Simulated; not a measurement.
Reactions of BFH7NSi2 (`B[SiH](N)[SiH2]F`).

Program: an electronic-structure code. Geometries: PBE0-D4/def2-TZVP. ΔE: electronic, gas phase. CCSD(T)/CBS adds triple-zeta CCSD(T) − MP2 to the extrapolated MP2 energy (def2 sets, frozen cores). This one scheme is used for every species. Each species was taken in one conformer, which may not be the lowest. Close contacts that the SMILES don't draw, and that count in the energies: Cl···B 2.18 Å in `B[SiH](N)Cl`.

Problem. Order these by ΔE at CCSD(T)/CBS, lowest first. (Best estimate.)
A. `B[SiH](N)[SiH2]F` + `CCCl` → `CC[SiH2]F` + `B[SiH](N)Cl`
B. `B[SiH](N)[SiH2]F` + `FC1CO1` → `F[SiH2]C1CO1` + `B[SiH](N)F`
C. `B[SiH](N)[SiH2]F` + `CNP` → `B[SiH](N)P` + `CN[SiH2]F`
D. `B[SiH](N)[SiH2]F` + `[CH3][AlH][CH2]F` → `B[CH2][AlH][CH3]` + `N[SiH](F)[SiH2]F`
E. `B[SiH](N)[SiH2]F` + `C[O][AlH][CH2]F` → `[BH2][Al]([CH2]F)[O]C` + `N[SiH2][SiH2]F`
F. `B[SiH](N)[SiH2]F` + `[SiH3]S` → `F[SiH2]S[SiH3]` + `B[SiH2]N`
G. `B[SiH](N)[SiH2]F` + `C[SiH2]C` → `C[SiH](C)[SiH2]F` + `B[SiH2]N`
H. `B[SiH](N)[SiH2]F` + `NC(F)S` → `BNC(F)S` + `N[SiH2][SiH2]F`

Solution. D (-3.47 eV), B (-2.21 eV), A (-1.77 eV), H (-1.62 eV), C (-1.45 eV), F (-0.81 eV), G (+0.05 eV), E (+0.14 eV).

Largest T1 diagnostic: 0.016, for `B[SiH](N)P`.

Wall times of runs on species here: PBE0-D4/def2-TZVP vibrational analysis (17 runs), 28 s to 8.5 min each. They ran on 2 to 4 threads of various AMD EPYC, Arm Neoverse and Intel Xeon processors (where recorded), plus one NVIDIA H100 GPU for one of the runs. Some shared hosts and GPUs; development build.
